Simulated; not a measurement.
Species: the uranium ion U1.75+. Configuration: [Xe] 4f14 5d10 5f3 6s(up 1, down 0.25) 6p6 7s2 (fractional occupations, a model configuration).

Calculated with a radial shooting solver on a logarithmic mesh with Libxc functionals: scalar-relativistic Kohn-Sham, PBE, spin-polarised, spherical densities, finite nucleus; open shells are filled with parallel spins first (spin-orbit coupling, left out, can overturn this in heavy ions); Fermi nuclear charge, rms radius 5.8571 fm.

Energy parts (hartree):
| part | energy |
|---|---|
| total | -27959.6333 |
| kinetic | 32834.6767 |
| electron-nucleus | -70677.3999 |
| Hartree | 10354.2007 |
| exchange-correlation | -471.1109 |

Orbitals (lengths in bohr, moments of r in powers of bohr; r(90%) holds 90 % of the orbital's charge):
1s up: occ. 1; eigenvalue (hartree) -4260.607; r(90%) 0.0253; <1/r> 122.5; <r^2> 0.0002620
1s down: occ. 1; eigenvalue (hartree) -4260.605; r(90%) 0.0253; <1/r> 122.5; <r^2> 0.0002620
2s up: occ. 1; eigenvalue (hartree) -797.2535; r(90%) 0.0896; <1/r> 28.89; <r^2> 0.003913
2s down: occ. 1; eigenvalue (hartree) -797.2523; r(90%) 0.0896; <1/r> 28.89; <r^2> 0.003913
2p up: occ. 3; eigenvalue (hartree) -662.9884; r(90%) 0.0874; <1/r> 24.15; <r^2> 0.003496
2p down: occ. 3; eigenvalue (hartree) -662.9871; r(90%) 0.0874; <1/r> 24.15; <r^2> 0.003496
3s up: occ. 1; eigenvalue (hartree) -201.7843; r(90%) 0.217; <1/r> 10.65; <r^2> 0.02506
3s down: occ. 1; eigenvalue (hartree) -201.7729; r(90%) 0.217; <1/r> 10.66; <r^2> 0.02506
3p up: occ. 3; eigenvalue (hartree) -164.4854; r(90%) 0.228; <1/r> 9.319; <r^2> 0.02685
3p down: occ. 3; eigenvalue (hartree) -164.4737; r(90%) 0.228; <1/r> 9.320; <r^2> 0.02685
3d up: occ. 5; eigenvalue (hartree) -131.9956; r(90%) 0.214; <1/r> 8.647; <r^2> 0.02236
3d down: occ. 5; eigenvalue (hartree) -131.9863; r(90%) 0.214; <1/r> 8.647; <r^2> 0.02236
4s up: occ. 1; eigenvalue (hartree) -51.88888; r(90%) 0.458; <1/r> 4.650; <r^2> 0.1157
4s down: occ. 1; eigenvalue (hartree) -51.88036; r(90%) 0.458; <1/r> 4.649; <r^2> 0.1157
4p up: occ. 3; eigenvalue (hartree) -39.69561; r(90%) 0.498; <1/r> 4.093; <r^2> 0.1350
4p down: occ. 3; eigenvalue (hartree) -39.68805; r(90%) 0.498; <1/r> 4.093; <r^2> 0.1350
4d up: occ. 5; eigenvalue (hartree) -27.38278; r(90%) 0.529; <1/r> 3.697; <r^2> 0.1474
4d down: occ. 5; eigenvalue (hartree) -27.37450; r(90%) 0.529; <1/r> 3.697; <r^2> 0.1474
4f up: occ. 7; eigenvalue (hartree) -14.33317; r(90%) 0.550; <1/r> 3.353; <r^2> 0.1473
4f down: occ. 7; eigenvalue (hartree) -14.32113; r(90%) 0.549; <1/r> 3.353; <r^2> 0.1472
5s up: occ. 1; eigenvalue (hartree) -12.02526; r(90%) 0.942; <1/r> 2.093; <r^2> 0.4983
5s down: occ. 1; eigenvalue (hartree) -11.98722; r(90%) 0.940; <1/r> 2.097; <r^2> 0.4967
5p up: occ. 3; eigenvalue (hartree) -8.26324; r(90%) 1.07; <1/r> 1.805; <r^2> 0.6343
5p down: occ. 3; eigenvalue (hartree) -8.21213; r(90%) 1.07; <1/r> 1.811; <r^2> 0.6312
5d up: occ. 5; eigenvalue (hartree) -4.29144; r(90%) 1.29; <1/r> 1.496; <r^2> 0.8861
5d down: occ. 5; eigenvalue (hartree) -4.22265; r(90%) 1.28; <1/r> 1.503; <r^2> 0.8797
5f up: occ. 3; eigenvalue (hartree) -0.75229; r(90%) 2.18; <1/r> 0.9571; <r^2> 2.280
5f down: occ. 0; eigenvalue (hartree) -0.67109; r(90%) 2.25; <1/r> 0.9469; <r^2> 2.402
6s up: occ. 1; eigenvalue (hartree) -2.39111; r(90%) 2.05; <1/r> 0.9067; <r^2> 2.353
6s down: occ. 0.25; eigenvalue (hartree) -2.30083; r(90%) 2.07; <1/r> 0.9005; <r^2> 2.386
6p up: occ. 3; eigenvalue (hartree) -1.45426; r(90%) 2.52; <1/r> 0.7346; <r^2> 3.468
6p down: occ. 3; eigenvalue (hartree) -1.38356; r(90%) 2.56; <1/r> 0.7220; <r^2> 3.576
7s up: occ. 1; eigenvalue (hartree) -0.56953; r(90%) 4.80; <1/r> 0.3730; <r^2> 12.75
7s down: occ. 1; eigenvalue (hartree) -0.55578; r(90%) 4.87; <1/r> 0.3666; <r^2> 13.17

The highest occupied level is 7s down at -15.124 eV. The configuration is held as typed, so some empty levels lie below it. Summed over all electrons, <r^2> = 75.50 bohr^2, which gives a Langevin (diamagnetic) susceptibility term of -59.8 x 10^-6 cm^3/mol. Spin moment in Bohr magnetons: 3.75.

Time and hardware: the calculation behind this took 0.44 s on one thread (processor not recorded).
